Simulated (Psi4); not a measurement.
H8LiO4 (SMILES [OH2]->[Li+](<-[OH2])(<-[OH2])<-[OH2]), charge +1, singlet, geometry from GFN2-xTB (such geometries of metal compounds can be far from the true shape).

Input for Psi4:
```
memory 2 GB

molecule mol {
1 1
  Li   -0.000000   -0.000000    0.000000
  O     1.564741   -0.337639   -0.978859
  H     1.817439    0.064813   -1.812666
  H     2.295876   -0.912095   -0.741082
  O     0.452575    0.320102    1.792566
  H     1.152566    0.882117    2.132048
  H     0.050019   -0.081047    2.565925
  O    -0.874468    1.501844   -0.707354
  H    -1.377065    1.561049   -1.522822
  H    -0.943360    2.368963   -0.301872
  O    -1.142848   -1.484307   -0.106352
  H    -2.071378   -1.531070    0.131856
  H    -0.924098   -2.352729   -0.451387
}

set basis 6-31g*
set reference uks

energy('m06-2x')
print_variables()
```

Question: What number of basis functions does M06-2X/6-31G* in Psi4 give?

Answer: 91

Question: Predict the total energy from M06-2X/6-31G*.

Answer: -8516.6989 eV

Question: Estimate the nuclear repulsion energy that M06-2X/6-31G* returns for this input.

Answer: 166.2839 Eh

Question: Roughly what does it cost on one core?

Answer: around 30 core-seconds (rough).
